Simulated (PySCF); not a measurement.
Cl₂GeH₄OSi. Atoms are numbered in the order given.

```xyz
9

Si     1.0565     0.1168    -0.7555
Cl     0.8552     2.1368    -0.3361
Cl     2.1939    -0.7251     0.7545
O     -0.4156    -0.5815    -0.8061
Ge    -1.8286    -0.5970     0.3185
H      1.7487    -0.0532    -2.0436
H     -2.8518     0.4039    -0.2409
H     -2.3529    -2.0398     0.2879
H     -1.3308    -0.1900     1.7165
```

Coordinates come from a B3LYP-D3(BJ)/def2-SVP optimisation. The structure was generated by enumeration, and PubChem lists no compound with its InChIKey, so it may never have been made. Other conformers were not sampled.

All values below come from PySCF with PBE/def2-TZVP.

ESP charges are fitted to the potential on shells at 1.4 to 2.0 van der Waals radii. Atomic charges (e):

```
atom  meta-Löwdin  ESP fit
----  -----------  -------
Si1          0.98     0.03
Cl2         -0.29    -0.07
Cl3         -0.28    -0.07
O4          -0.76    -0.18
Ge5          0.57     0.26
H6          -0.09     0.07
H7          -0.04    -0.01
H8          -0.04    -0.01
H9          -0.05    -0.01
```
